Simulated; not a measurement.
The numbers below are computed, except where a source is named.
Question: Level of theory: scalar-relativistic Kohn-Sham, PBE, spin-unpolarised, spherical densities, finite nucleus; Fermi nuclear charge, rms radius of each element as measured or else 0.836 A^(1/3) + 0.57 fm (a radial shooting solver on a logarithmic mesh with Libxc functionals). Response by self-consistent Sternheimer equations with the Hartree and adiabatic LDA kernel, the relativistic mass of each level held fixed and spin-orbit coupling left out. For heavy and open-shell atoms this level of theory can miss by tens of per cent. Rank Sg, Hs+, C3+, Ca2+, Li, Pd, Db+, Rf+ (NIST ground configurations) by static dipole polarisability, largest first.

Answer: Li 141.6, Sg 67.02, Rf+ 45.94, Db+ 40.94, Pd 31.46, Hs+ 28.60, Ca2+ 3.331, C3+ 2.674 bohr^3.

Timing: 8 timed runs behind this needed 0.08 to 4 s of wall time each (median 0.89 s), on one thread (processor not recorded).
